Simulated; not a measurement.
A set of 12 reactions (group exchange), with CCSD(T)/CBS values in kJ/mol:

```csv
reaction,ΔE
`[BH2][GeH]([CH3])[F]` + `CC=N` → `CC(C)=N` + `[BH2][GeH2][F]`,16.2
`FC(F)(F)CI` + `CC` → `CCCI` + `FC(F)F`,2.4
`N/C([SiH3])=C\O` + `O[Si](F)(Cl)Br` → `O[Si]([SiH3])(Cl)Br` + `N/C(F)=C\O`,222.0
`[SH][SnH2][Cl]` + `C#N` → `N#[C][SnH2][Cl]` + H₂S,44.7
`FB(Cl)O[SiH3]` + CH₃OH → `OCB(F)O[SiH3]` + HCl,67.9
`CB(C)OC=O` + `C[SiH2]O` → `CC[SiH2]O` + `CBOC=O`,60.4
`C[Se][InH][Cl]` + `C=N` → `C[Se]C=N` + `[Cl][InH2]`,137.3
`BB(C)Cl` + `N[SiH2]F` → `B[SiH](N)F` + `CBCl`,15.5
`CC[Te][SiH3]` + `OB(O)CI` → `OB(O)[Te][SiH3]` + `CCCI`,-42.8
`O=C(O)C[SiH3]` + `Cl[CH2][SnH3]` → `[SiH3][SnH2][CH2]Cl` + `CC(=O)O`,-41.4
`BC(C)[SeH]` + `BC` → `BCC(B)C` + H₂Se,-11.5
`N=C(F)S[SiH2]N` + `NC[SiH3]` → `N[SiH2]C(N)[SiH3]` + `N=C(F)S`,69.2
```

Isolated molecules relaxed with PBE0-D4/def2-TZVP; ΔE leaves out vibrations. CBS: MP2 limit from def2 TZ/QZ plus the TZ coupled-cluster correction, frozen cores. This one scheme is used for every species. Double bonds are as drawn, so ΔE can hold a change between cis and trans. DFT in def2-TZVPP. B3LYP here is the variant with VWN-RPA as its local correlation; programs differ in this. def2 core potentials past Kr. For Br, Ge, I, In, Se, Sn, Te outer-core shells are correlated without core-valence functions, which leaves a few kJ/mol of doubt a bond. Scalar relativity is left out up to krypton. Each species was taken in one conformer, which may not be the lowest.

Q: Give the mean, mean absolute and largest difference (level minus CCSD(T)/CBS, kJ/mol) for: r2SCAN-D4, PBE0-D4, B3LYP-D4, ωB97X-V, ωB97M-V, B2PLYP, PBE, r2SCAN, B3LYP, MP2/def2-TZVPP, SCS-MP2/def2-TZVPP, CCSD(T)/def2-TZVPP, MP2/def2-QZVPP, CCSD/CBS(def2). (An estimate is asked.)

A: the program gave:
| level | mean | mean absolute | largest |
| --- | --- | --- | --- |
| r2SCAN-D4 | -1.9 | 6.1 | -17.2 |
| PBE0-D4 | -4.7 | 6.2 | -25.7 |
| B3LYP-D4 | -0.8 | 4.6 | -17.1 |
| ωB97X-V | -2.2 | 4.8 | -16.3 |
| ωB97M-V | -1.2 | 4.0 | -11.7 |
| B2PLYP | 0.5 | 3.6 | 10.0 |
| PBE | -6.0 | 8.2 | -36.8 |
| r2SCAN | -1.7 | 6.2 | -17.5 |
| B3LYP | 0.2 | 6.1 | -18.1 |
| MP2/def2-TZVPP | -0.2 | 4.4 | 12.8 |
| SCS-MP2/def2-TZVPP | 0.7 | 4.3 | 8.3 |
| CCSD(T)/def2-TZVPP | -1.5 | 2.5 | -8.3 |
| MP2/def2-QZVPP | 0.7 | 3.8 | 15.8 |
| CCSD/CBS(def2) | 1.2 | 1.4 | 8.9 |

The largest T1 diagnostic in the set is 0.015, for `CBOC=O` (customary mark 0.02).

CCSD(T)/CBS is a level of theory with its own doubt, and the functionals carry their triple-zeta basis error, so these figures describe this set and don't rank the functionals.

Wall-clock times of runs on species here (2 to 15 atoms): PBE0-D4/def2-TZVPP single point (47 runs), 0.2 to 13 s each on 2 to 4 threads, plus one NVIDIA H100 GPU for one of the runs; wB97X-V/def2-TZVPP single point (47 runs), 0.45 to 22 s each on 2 to 4 threads, plus one NVIDIA H100 GPU for one of the runs; MP2/def2-QZVPP single point (35 runs), 6.5 to 62 s each on 2 to 4 threads, plus one NVIDIA H100 GPU for one of the runs; PBE0-D4/def2-TZVP vibrational analysis (38 runs), 1.5 s to 6.3 min each on 2 to 4 threads. They ran on various AMD EPYC, Arm Neoverse and Intel Xeon processors (where recorded). Some hosts and some GPUs were shared with other jobs. The program was a development build.
